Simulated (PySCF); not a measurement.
**Question.** Give a PBE0-D3(BJ)/def2-SVP geometry of MoCp(NO)2H, `[H][Mo-]1234(<-[N]#[O+])(<-[N]#[O+])<-[cH]5[cH]->1[cH]->2[cH-]->3[cH]->45`. (Singlet state.)

**Answer.** 
```
atom  x, y, z in Å
Mo1    0.019    0.034   -0.871
C2    -1.280    0.062    1.119
C3    -0.247    1.036    1.244
C4     1.000    0.355    1.246
C5     0.739   -1.040    1.122
C6    -0.668   -1.217    1.042
H7    -2.351    0.260    1.094
H8    -0.391    2.111    1.337
H9     1.982    0.817    1.341
H10    1.484   -1.834    1.099
H11   -1.188   -2.168    0.947
N12    1.458   -0.085   -1.965
O13    2.429   -0.151   -2.599
N14   -0.861    1.174   -1.972
O15   -1.441    1.954   -2.607
H16   -0.718   -1.340   -1.512
```

Any rigid rotation of these coordinates is as good. Atoms count from 1 in this order. Mo1 (molybdenum bonded to 5 C, 2 N and H) has angles from 34.7° to 160.2°. The 5 C–Mo bonds span 2.355 Å (Mo1–C4) to 2.387 Å (Mo1–C6), a spread of 0.032 Å.

Bonds between heavy atoms (Å): Mo1–C2 2.377, Mo1–C3 2.356, Mo1–C4 2.355, Mo1–C5 2.376, Mo1–C6 2.387, Mo1–N12 1.812, Mo1–N14 1.812, C2–C3 1.425, C2–C6 1.420, C3–C4 1.421, C4–C5 1.425, C5–C6 1.420, N12–O13 1.161, N14–O15 1.161.

Method: PBE0-D3(BJ)/def2-SVP geometry optimisation, gas phase, def2 core potentials past Kr in PySCF 2.14.0.

Point group: Cs (every atom within 0.08 Å of its image). Not checked by PBE0-D3(BJ)/def2-SVP frequencies. Torsions: Mo1–C2–C3–Mo1 0°, Mo1–C2–C6–Mo1 0°, Mo1–C3–C4–Mo1 0°, Mo1–C4–C5–Mo1 0°, Mo1–C5–C6–Mo1 0°.

The PBE0-D3(BJ)/def2-SVP geometry optimisation behind this (16 atoms in its input) took 4.4 min of wall time on one thread of Arm Neoverse V2, with a peak memory of 0.86 GiB. The host was shared with other jobs, which can slow a run.
